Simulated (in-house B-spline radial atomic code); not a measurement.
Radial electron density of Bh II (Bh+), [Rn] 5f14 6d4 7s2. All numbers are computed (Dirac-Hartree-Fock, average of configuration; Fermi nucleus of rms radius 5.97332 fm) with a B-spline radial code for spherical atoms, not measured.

Columns: r (bohr), 4πr²n(r) (electrons per bohr), bar.

```
0.000187    6.649 #
0.000235    9.229 ##
0.000297    12.71 ###
0.000374    17.19 ###
0.000471       23 #####
0.000593    30.41 ######
0.000748    39.86 ########
0.000942    51.53 ##########
 0.00119    65.97 #############
  0.0015    82.93 #################
 0.00188    101.8 #####################
 0.00237    122.9 #########################
 0.00299    144.3 #############################
 0.00377    163.7 #################################
 0.00475    178.3 ####################################
 0.00598    185.1 ######################################
 0.00753    182.8 #####################################
 0.00949    172.9 ###################################
   0.012    161.1 #################################
  0.0151    157.3 ################################
   0.019    168.4 ##################################
  0.0239      192 #######################################
  0.0301    212.3 ###########################################
   0.038    210.3 ###########################################
  0.0478    188.3 ######################################
  0.0603    176.7 ####################################
  0.0759    196.9 ########################################
  0.0957    216.4 ############################################
   0.121    189.2 ######################################
   0.152    149.6 ##############################
   0.191    154.6 ###############################
   0.241    164.9 ##################################
   0.304    120.8 #########################
   0.383    72.21 ###############
   0.482    64.27 #############
   0.607    61.84 #############
   0.765    45.24 #########
   0.964    28.62 ######
    1.21    17.48 ####
    1.53    9.674 ##
    1.93    5.193 #
    2.43     2.87 #
    3.06    1.439 
    3.86    0.536 
    4.86   0.1295 
    6.12  0.01756 
    7.71 0.001138 
    9.72 2.882e-05
```

On this grid the curve has 4 maxima, near 0.00598, 0.0301, 0.0957, 0.241 bohr.

The 7s1/2 radial function P(r) = rR(r), positive near the nucleus, with its small component Q(r) (sign convention: Q ≈ (P' + κP/r)/2c):

| r (bohr) | P | Q |
| --- | --- | --- |
| 0.000187 | 0.01548 | -0.005854 |
| 0.000297 | 0.02098 | -0.00898 |
| 0.000471 | 0.02778 | -0.01272 |
| 0.000748 | 0.03598 | -0.01724 |
| 0.00119 | 0.04524 | -0.0226 |
| 0.00188 | 0.05415 | -0.02849 |
| 0.00299 | 0.06004 | -0.03433 |
| 0.00475 | 0.05713 | -0.0383 |
| 0.00753 | 0.03729 | -0.03742 |
| 0.012 | -0.00647 | -0.02777 |
| 0.019 | -0.06287 | -0.008099 |
| 0.0301 | -0.0849 | 0.01449 |
| 0.0478 | -0.00654 | 0.02106 |
| 0.0759 | 0.1144 | 0.0006264 |
| 0.121 | 0.02431 | -0.01559 |
| 0.191 | -0.1656 | 0.002397 |
| 0.304 | 0.08639 | 0.009006 |
| 0.482 | 0.1633 | -0.007061 |
| 0.765 | -0.3151 | -0.001369 |
| 1.21 | -0.06723 | 0.004691 |
| 1.93 | 0.6024 | 0.000541 |
| 3.06 | 0.6102 | -0.001568 |
| 4.86 | 0.2133 | -0.000717 |
| 7.71 | 0.02116 | -7.781e-05 |

Time and hardware: a run of the calculation behind this took 2.7 s of wall time on one thread (processor not recorded).
